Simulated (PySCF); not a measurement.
## Radial density of Ra⁷¹⁺ (radium, charge +71)

UHF, [Ne] 3s2 3p5, 2P determinant. All numbers are calculated (PySCF 2.14, the non-relativistic Hamiltonian (point nucleus), in an uncontracted even-tempered set (16 s from 23 bohr⁻², ratio 2.5; 10 p from 30 bohr⁻², ratio 2.5; 4 d from 120 bohr⁻², ratio 2.7; 4 f from 180 bohr⁻², ratio 2.7)).

```tsv
r (bohr)	4πr²ρ (e/bohr)	4πr²(ρα − ρβ)
0.000277	0.4502	0.0000
0.000466	1.232	0.0000
0.000783	3.296	0.0001
0.00132	8.489	0.0002
0.00222	20.51	0.0013
0.00373	44.50	0.0084
0.00627	80.84	0.0516
0.0105	110.7	0.2777
0.0177	107.2	1.1363
0.0298	111.3	2.7575
0.0502	141.6	1.9300
0.0844	69.71	0.5855
0.142	59.84	7.9852
0.239	16.66	2.2134
0.402	0.1808	0.0201
```

A non-relativistic calculation at this Z misses sizeable relativistic shifts. Spin-orbit coupling, absent here, splits the open shell strongly.
